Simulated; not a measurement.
Trend from Sc4+ to Lr4+: ionisation energy by Delta-SCF between NIST ground configurations, and size. Calculated with a radial shooting solver on a logarithmic mesh with Libxc functionals: scalar-relativistic Kohn-Sham, BLYP, spin-polarised, spherical densities, point nucleus; open shells are filled with parallel spins first (spin-orbit coupling, left out, can overturn this in heavy ions).

species  configuration  configuration of the ion  IE (eV)  NIST (eV)       kind  outermost  <r> outermost (bohr)  r at 0.001 e/bohr^3 (bohr)
Sc4+      [Ne] 3s2 3p5              [Ne] 3s2 3p4   91.693      91.95  semi-emp.         3p                  1.09                        2.60
Lu4+         [Xe] 4f13                 [Xe] 4f12   68.343       66.8  semi-emp.         5p                  1.33                        2.91
Lr4+         [Rn] 5f13                 [Rn] 5f12   63.728         56     theory         6p                  1.45                        3.08

Reference values: NIST Atomic Spectra Database (exp. = measured, semi-emp. = semi-empirical, theory = theoretical value adopted there). Open shells are spherical and high-spin; term and fine-structure splittings are not resolved. Spin-orbit splitting is averaged out at the scalar-relativistic level.

Cost: 6 timed runs behind this needed 0.13 to 0.44 s of wall time each (median 0.32 s), on one thread (processor not recorded).
